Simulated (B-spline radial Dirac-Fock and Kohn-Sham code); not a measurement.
## The M4-N45N45 Auger spectrum of Sg⁺

System: Sg⁺, 1s2 2s2 2p6 3s2 3p6 3d10 4s2 4p6 4d10 4f14 5s2 5p6 5d10 5f14 6s2 6p6 6d3 7s2 (predicted ground configuration).

The computed values come from a radial atomic solver: Dirac-Fock ΔSCF + Breit + QED. The two-hole levels come from diagonalising the Coulomb interaction among the jj configurations; intensities are independent-particle Coulomb rates. Kinetic energies are from the vacuum level. The model has no electron correlation. Open outer shells are spectators and are not coupled to the holes.

```
kinetic energy (eV)  J  leading jj holes (weight)  leading LS term (weight)
             2885.7  0                N4N4 (1.00)                ³P0 (0.55)
             2900.1  2                N4N4 (1.00)                ³F2 (0.64)
             2985.0  4                N4N5 (1.00)                ¹G4 (0.83)
             2985.9  1                N4N5 (1.00)                ³P1 (1.00)
             2988.3  2                N4N5 (1.00)                ³P2 (0.51)
             2994.2  3                N4N5 (1.00)                ³F3 (1.00)
             3066.0  0                N5N5 (1.00)                ¹S0 (0.55)
             3078.4  2                N5N5 (1.00)                ¹D2 (0.48)
             3083.4  4                N5N5 (1.00)                ³F4 (0.83)
```

The intensity is shared as follows: 2985.0 eV 28.5 %, 2900.1 eV 25.9 %, 2994.2 eV 14.3 %, 2988.3 eV 13.3 %, 2985.9 eV 8.9 %, 2885.7 eV 8.5 %, 3078.4 eV 0.4 %, 3083.4 eV 0.2 %, 3066.0 eV 0.1 %.

The strongest line, by its leading LS label ¹G4, lies at 2985.0 eV. The mean weight of the leading component is 1.00 in jj and 0.71 in LS coupling, so jj labels describe these levels better.
